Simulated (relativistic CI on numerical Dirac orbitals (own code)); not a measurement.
Inner-shell lines of In²⁶⁺

Calculated at this level of theory: Dirac-Coulomb-Breit CI, separate exchange-only KLI orbitals for each configuration, model QED, unscaled Slater integrals (own radial code, finite nucleus).

Configuration list (outside the closed core 1s2 2p6 3s2 3p6): 2s2 3d5, 2s 3d5 4p. Levels of other configurations are missing.

The table holds the strongest lines. The upper levels have an inner-shell vacancy. Auger decay, open to those above the ionisation limit, is not computed, and radiative decays to configurations outside the model are missing too. Absolute energies can be off by a few tenths of a per cent, so close lines can change order. LS names give the leading component, which can be well under half, for lower levels too. Brackets number the levels in order of energy.

| E (eV) | Upper | Lower | A (s⁻¹) | gA (s⁻¹) |
| --- | --- | --- | --- | --- |
| 4503.9 | 2s 3d5 4p 4H°_13/2 [53] | 2s2 3d5 4G_11/2 [4] | 9.50e+12 | 1.33e+14 |
| 4508.9 | 2s 3d5 4p 2K°_15/2 [102] | 2s2 3d5 2I_13/2 [15] | 1.11e+13 | 1.77e+14 |
| 4514.0 | 2s 3d5 4p 6P°_7/2 [41] | 2s2 3d5 6S_5/2 [1] | 1.22e+13 | 9.75e+13 |
| 4518.7 | 2s 3d5 4p 4H°_13/2 [99] | 2s2 3d5 4G_11/2 [4] | 6.72e+12 | 9.41e+13 |
| 4518.9 | 2s 3d5 4p 4D°_7/2 [108] | 2s2 3d5 4G_5/2 [7] | 1.11e+13 | 8.91e+13 |
| 4520.8 | 2s 3d5 4p 6D°_7/2 [83] | 2s2 3d5 4G_5/2 [2] | 1.28e+13 | 1.03e+14 |
| 4521.9 | 2s 3d5 4p 4G°_11/2 [118] | 2s2 3d5 4G_11/2 [4] | 1.53e+13 | 1.84e+14 |
| 4522.9 | 2s 3d5 4p 4I°_15/2 [206] | 2s2 3d5 2I_13/2 [15] | 6.18e+12 | 9.89e+13 |
| 4523.1 | 2s 3d5 4p 4I°_13/2 [183] | 2s2 3d5 2I_11/2 [11] | 1.09e+13 | 1.53e+14 |
| 4524.0 | 2s 3d5 4p 2H°_11/2 [213] | 2s2 3d5 2I_13/2 [15] | 1.43e+13 | 1.72e+14 |
| 4524.3 | 2s 3d5 4p 2I°_13/2 [217] | 2s2 3d5 2I_13/2 [15] | 6.33e+12 | 8.86e+13 |
| 4525.1 | 2s 3d5 4p 2I°_11/2 [205] | 2s2 3d5 2I_11/2 [11] | 1.34e+13 | 1.61e+14 |
| 4525.4 | 2s 3d5 4p 2I°_13/2 [226] | 2s2 3d5 2I_13/2 [15] | 1.11e+13 | 1.55e+14 |
| 4525.9 | 2s 3d5 4p 4G°_11/2 [392] | 2s2 3d5 2G_9/2 [32] | 1.12e+13 | 1.35e+14 |
| 4526.7 | 2s 3d5 4p 2G°_9/2 [395] | 2s2 3d5 2G_9/2 [32] | 9.14e+12 | 9.14e+13 |
| 4527.0 | 2s 3d5 4p 2I°_13/2 [336] | 2s2 3d5 2H_11/2 [25] | 7.94e+12 | 1.11e+14 |
| 4527.1 | 2s 3d5 4p 4D°_7/2 [440] | 2s2 3d5 2D_5/2 [36] | 1.13e+13 | 9.06e+13 |
| 4527.9 | 2s 3d5 4p 4G°_11/2 [243] | 2s2 3d5 2G_9/2 [16] | 9.60e+12 | 1.15e+14 |
| 4529.8 | 2s 3d5 4p 2K°_15/2 [260] | 2s2 3d5 2I_13/2 [15] | 1.18e+13 | 1.89e+14 |
| 4533.9 | 2s 3d5 4p 2I°_13/2 [383] | 2s2 3d5 2H_11/2 [25] | 6.09e+12 | 8.53e+13 |

Timing: the run behind this needed 0.48 s of wall time on one thread (processor not recorded).
